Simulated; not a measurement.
Md3+, configuration [Rn] 5f(up 7, down 5) (the NIST ground configuration).

All-electron calculation, non-relativistic Kohn-Sham, BLYP, spin-polarised, spherical densities, point nucleus; relativity is left out, which matters for an element this heavy. Program: a radial shooting solver on a logarithmic mesh with Libxc functionals.

Energy parts (eV):
total: -871718.05
kinetic: 871585.84
electron-nucleus: -2066134.51
Hartree: 336661.74
exchange-correlation: -13831.13

Orbitals (lengths in bohr, moments of r in powers of bohr; <r^-3> diverges for s and p1/2; r(90%) holds 90 % of the orbital's charge):
| orbital | occ. | eigenvalue (eV) | <r> | r(90%) | <r^-3> |
|---|---|---|---|---|---|
| 1s down | 1 | -121980.6 | 0.01496 | 0.0266 | - |
| 1s up | 1 | -121980.6 | 0.01496 | 0.0266 | - |
| 2s up | 1 | -21578.93 | 0.06240 | 0.0955 | - |
| 2s down | 1 | -21578.89 | 0.06240 | 0.0955 | - |
| 2p up | 3 | -20946.05 | 0.05256 | 0.0846 | 37670 |
| 2p down | 3 | -20946.02 | 0.05256 | 0.0846 | 37670 |
| 3s up | 1 | -5621.298 | 0.1542 | 0.224 | - |
| 3s down | 1 | -5620.859 | 0.1542 | 0.224 | - |
| 3p up | 3 | -5304.952 | 0.1459 | 0.217 | 8703 |
| 3p down | 3 | -5304.546 | 0.1459 | 0.217 | 8703 |
| 3d up | 5 | -4713.453 | 0.1259 | 0.193 | 1601 |
| 3d down | 5 | -4713.151 | 0.1259 | 0.193 | 1601 |
| 4s up | 1 | -1502.441 | 0.3237 | 0.459 | - |
| 4s down | 1 | -1502.275 | 0.3237 | 0.459 | - |
| 4p up | 3 | -1351.441 | 0.3216 | 0.461 | 2353 |
| 4p down | 3 | -1351.263 | 0.3216 | 0.461 | 2353 |
| 4d up | 5 | -1068.459 | 0.3145 | 0.462 | 402.8 |
| 4d down | 5 | -1068.248 | 0.3145 | 0.462 | 402.8 |
| 4f up | 7 | -672.3666 | 0.2954 | 0.451 | 109.3 |
| 4f down | 7 | -672.0335 | 0.2953 | 0.451 | 109.3 |
| 5s up | 1 | -349.2032 | 0.6516 | 0.916 | - |
| 5s down | 1 | -347.8924 | 0.6513 | 0.916 | - |
| 5p up | 3 | -287.1749 | 0.6736 | 0.955 | 606.6 |
| 5p down | 3 | -285.8353 | 0.6733 | 0.955 | 607.6 |
| 5d up | 5 | -176.6842 | 0.7319 | 1.06 | 88.97 |
| 5d down | 5 | -175.3037 | 0.7317 | 1.06 | 89.10 |
| 6s up | 1 | -67.2610 | 1.463 | 2.08 | - |
| 6s down | 1 | -66.5681 | 1.469 | 2.09 | - |
| 6p up | 3 | -49.8033 | 1.631 | 2.35 | 91.98 |
| 6p down | 3 | -49.2631 | 1.640 | 2.36 | 90.32 |
| 5f up | 7 | -44.9578 | 0.9617 | 1.50 | 14.43 |
| 5f down | 5 | -43.6783 | 0.9667 | 1.51 | 14.35 |

The highest occupied level is 5f down at -43.678 eV. Summed over all electrons, <r^2> = 50.06 bohr^2, which gives a Langevin (diamagnetic) susceptibility term of -39.6 x 10^-6 cm^3/mol. The electron density at the nucleus is 7.46e+05 e/bohr^3.

Timing: the calculation behind this needed 0.36 s of wall time on one thread (processor not recorded).
